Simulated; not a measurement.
Species: the lawrencium ion Lr+. Configuration: [Rn] 5f14 7s2.

Method: scalar-relativistic Kohn-Sham, LDA (Slater exchange, Perdew-Wang correlation), spin-polarised, spherical densities, finite nucleus; Fermi nuclear charge, rms radius 5.95 fm (estimated from 0.836 A^(1/3) + 0.57 fm); hard spherical wall at 1.5 bohr; computed with a radial shooting solver on a logarithmic mesh with Libxc functionals.

Energy parts (hartree):
| part | energy |
|---|---|
| total | -37398.7213 |
| kinetic | 46850.6549 |
| electron-nucleus | -97927.9345 |
| Hartree | 14255.2740 |
| exchange-correlation | -576.7156 |

Orbitals (lengths in bohr, moments of r in powers of bohr):
| orbital | occ. | eigenvalue (hartree) | <r^4> | <1/r> |
|---|---|---|---|---|
| 1s | 2 | -5639.169 | 1.047e-07 | 152.8 |
| 2s | 2 | -1098.156 | 0.00001348 | 36.11 |
| 2p | 6 | -868.9115 | 0.00001405 | 27.98 |
| 3s | 2 | -282.1898 | 0.0004752 | 13.12 |
| 3p | 6 | -220.1454 | 0.0006279 | 10.89 |
| 3d | 10 | -175.4069 | 0.0004948 | 9.946 |
| 4s | 2 | -72.08660 | 0.009179 | 5.745 |
| 4p | 6 | -51.98657 | 0.01375 | 4.868 |
| 4d | 10 | -34.98581 | 0.01695 | 4.378 |
| 4f | 14 | -18.05449 | 0.01708 | 4.030 |
| 5s | 2 | -13.11328 | 0.1551 | 2.630 |
| 5p | 6 | -6.83469 | 0.2722 | 2.186 |
| 5d | 10 | -1.15350 | 0.4485 | 1.839 |
| 5f | 14 | 4.33712 | 0.6972 | 1.526 |
| 6s | 2 | 2.53904 | 1.106 | 1.472 |
| 6p | 6 | 5.49620 | 1.236 | 1.479 |
| 6d | 0 | 9.10589 | 1.259 | 1.554 |
| 6f | 0 | 13.43979 | 1.161 | 1.647 |
| 7s | 2 | 16.66912 | 1.293 | 1.747 |
| 7p | 0 | 20.76290 | 1.264 | 1.761 |

The highest occupied level is 7s at 453.59 eV. The configuration is held as typed, so some empty levels lie below it. Summed over all electrons, <r^2> = 32.52 bohr^2, which gives a Langevin (diamagnetic) susceptibility term of -25.8 x 10^-6 cm^3/mol. The electron density at the nucleus is 1.776e+07 e/bohr^3 (large components only). The density falls to 0.001 e/bohr^3 at r = 1.49 bohr.

Cost: the calculation behind this needed 0.22 s (wall time) on one thread (processor not recorded).
